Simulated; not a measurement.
A set of 12 reactions (group exchange), with CCSD(T)/CBS values in kJ/mol:

| reaction | ΔE |
| --- | --- |
| `CO[SiH](O)S` + `C=NC(=N)F` → `O[SiH](F)S` + `C=NC(=N)OC` | -86.5 |
| `C[Se]CC=S` + `CC#N` → `C[Se]CC#N` + `CC=S` | 20.6 |
| `C/C(Br)=[CH]\[AlH2]` + `C[BH][GeH2][CH3]` → `[CH3][GeH2][BH][AlH2]` + `C/C=C(\C)Br` | 77.0 |
| `P[SeH]` + `CC` → PH₃ + `CC[SeH]` | 58.3 |
| `NC(F)[SeH]` + `[SeH][SiH2][SeH]` → `[SeH][SiH]([SeH])[SeH]` + `NCF` | -127.0 |
| `C#C[SiH2]C=O` + `C=C(O)CS` → `C#C[SiH2]S` + `C=C(O)CC=O` | -117.2 |
| `[CH3][AlH][SnH3]` + `[F][AlH2]` → `[CH3][AlH][AlH][F]` + `[SnH4]` | 47.9 |
| `F/C=N/[SiH3]` + `CC(C)=CF` → `C[SiH2]/N=C/F` + `C/C=C\F` | -37.3 |
| `FC1([SiH3])O[SiH2]1` + `C=NBC` → `C=NB(C)[SiH3]` + `FC1O[SiH2]1` | -3.4 |
| `OB(O)S` + `[SiH3]Cl` → `OB(S)[SiH2]Cl` + H₂O | 132.0 |
| `C[CH2][AlH][SiH3]` + `O[SiH](F)[SiH3]` → `C[Si](O)(F)[SiH3]` + `[CH3][AlH][SiH3]` | -69.3 |
| `[SiH3]B1C[SiH2]O1` + `BrC1CO1` → `BrB1C[SiH2]O1` + `[SiH3]C1CO1` | -142.0 |

Isolated molecules relaxed with PBE0-D4/def2-TZVP; ΔE leaves out vibrations. CCSD(T)/CBS is the MP2 limit (def2-TZVPP, def2-QZVPP) plus CCSD(T) − MP2 in def2-TZVPP, frozen cores. This one scheme is used for every species. Double bonds are as drawn, so ΔE can hold a change between cis and trans. Functionals use def2-TZVPP. Elements past krypton have def2 core potentials. For Br, Ge, Se, Sn outer-core shells are correlated without core-valence functions, which leaves a few kJ/mol of doubt a bond. Scalar relativity is left out up to krypton. One conformer a species, not always the lowest.

Q: Give the mean, mean absolute and largest difference (level minus CCSD(T)/CBS, kJ/mol) for: PBE-D4, r2SCAN-D4, ωB97M-V, PBE, r2SCAN, PBE0, HF/def2-TZVPP, MP2/def2-TZVPP, HF/def2-QZVPP, MP2/def2-QZVPP, SCS-MP2/def2-QZVPP, HF/CBS(def2), MP2/CBS(def2), CCSD/CBS(def2). (Estimate.)

A: the program gave:
| level | mean | mean absolute | largest |
| --- | --- | --- | --- |
| PBE-D4 | 0.7 | 6.6 | 16.4 |
| r2SCAN-D4 | 1.2 | 4.3 | 6.2 |
| ωB97M-V | 1.9 | 3.1 | 8.4 |
| PBE | 1.1 | 6.4 | 16.9 |
| r2SCAN | 1.4 | 4.5 | 6.9 |
| PBE0 | -0.1 | 4.4 | -10.3 |
| HF/def2-TZVPP | 2.1 | 8.0 | 37.2 |
| MP2/def2-TZVPP | 0.1 | 3.6 | 9.1 |
| HF/def2-QZVPP | 2.2 | 8.1 | 37.7 |
| MP2/def2-QZVPP | 0.2 | 4.2 | 10.0 |
| SCS-MP2/def2-QZVPP | 1.3 | 2.8 | 8.7 |
| HF/CBS(def2) | 2.2 | 8.1 | 37.8 |
| MP2/CBS(def2) | 0.1 | 5.0 | 10.5 |
| CCSD/CBS(def2) | -0.1 | 1.3 | 4.8 |

The largest T1 diagnostic in the set is 0.016, for `CC=S` (customary mark 0.02).

CCSD(T)/CBS is a level of theory with its own doubt, and the functionals carry their triple-zeta basis error, so these figures describe this set and don't rank the functionals.

Wall times of runs on species here (3 to 13 atoms): PBE-D4/def2-TZVPP single point (48 runs), 0.25 to 4.9 s each on 2 to 4 threads; r2SCAN-D4/def2-TZVPP single point (48 runs), 0.45 to 18 s each on 2 to 4 threads; CCSD(T)/def2-QZVPP single point (7 runs), 1.4 s to 4.8 min each on 2 to 4 threads, plus one NVIDIA H100 GPU for one of the runs; wB97M-V/def2-TZVPP single point (48 runs), 0.55 to 25 s each on 2 to 4 threads; MP2/def2-QZVPP single point (41 runs), 6 to 47 s each on 2 to 4 threads, plus one NVIDIA H100 GPU for one of the runs; PBE0-D4/def2-TZVP vibrational analysis (31 runs), 0.8 s to 5 min each on 2 to 4 threads. They ran on various AMD EPYC, Arm Neoverse and Intel Xeon processors (where recorded). Some hosts and some GPUs were shared, and the program was a development build.
